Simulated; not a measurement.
**One elementary step**

Start structure (SiN$_{2}$H$_{6}$O$_{2}$, singlet), relaxed at PBE0-D4/def2-TZVP:

Si1  (-0.011, 0.208, -0.117)
O2  (0.628, 0.077, -1.633)
O3  (-0.665, 1.713, -0.129)
H4  (-0.798, 2.088, -1.001)
N5  (1.013, 0.205, 1.234)
N6  (-1.023, -1.153, 0.082)
H7  (1.024, -0.766, -1.855)
H8  (1.490, 1.037, 1.533)
H9  (1.421, -0.636, 1.601)
H10  (-1.480, -1.305, 0.967)
H11  (-1.598, -1.468, -0.682)
(Å)

The step: SiN₂H₆O₂ ([NH2][Si]([NH2])([OH])[OH]) → SiN₂H₄O ([NH2][Si]([NH2])[O]) + H₂O (still joined by a long Si–O bond); bonds formed: O2–H4; bonds broken: O3–H4; bonds weakened to dative contacts: Si1–O2. Program: an electronic-structure code. Basis: def2-TZVPP and def2-QZVPP. Cores are frozen in the correlated methods. Extrapolation: Hartree–Fock as exp(−7.88 √X), correlation as X^−2.97. Energies below are by CCSD(T) at an estimated basis limit (MP2 extrapolated from triple and quadruple zeta, plus CCSD(T) − MP2 in triple zeta).

(1) What are the electronic barrier and the energy of the step, from the start structure to the end structure? (An estimate is asked for; the value comes from the calculation.)

No T1 diagnostic of these runs exceeds 0.013.

## Answers

(1) The calculation gives: Barrier 2.208 eV; step energy 2.100 eV (uphill); reverse barrier, their difference, 0.108 eV. Barrier and step energy count from the start structure, the reverse barrier from the end structure.

The saddle point: One imaginary mode of 603i cm⁻¹.
```
  pair  start (Å)  saddle (Å)  end (Å)
 O2–H4       2.54        1.08     0.98
Si1–O2       1.65        1.92     2.01
 O3–H4       0.96        1.52     2.08
```

Zero-point energy (harmonic, PBE0-D4): ZPE is 2.243 eV at the start and 2.157 eV at the saddle, so the barrier goes from 2.208 to 2.123 eV.

First-order rate constant out of the start structure at 498 K by transition-state theory, with harmonic vibrational free energies alone and no tunnelling: ΔA‡ = 2.133 eV, so k = (kB T/h) exp(−ΔA‡/kB T) ≈ 10^-9 s⁻¹ (an order of magnitude at best: rotation, the number of equivalent paths and anharmonicity are left out).

Labels in which every atom is bracketed show which atoms are joined, not bond orders.

For scale, one of the runs: CCSD(T)/def2-TZVPP, 250 basis functions, launched by `dft run in.yaml --threads 8 --pin off --events-out ev --progress --plain --max-ram 19148MiB`. The run took 62 s on 8 CPU threads of a Oxide Virtual Turin-like (shared host), with 5.6 GiB of host memory at its peak.
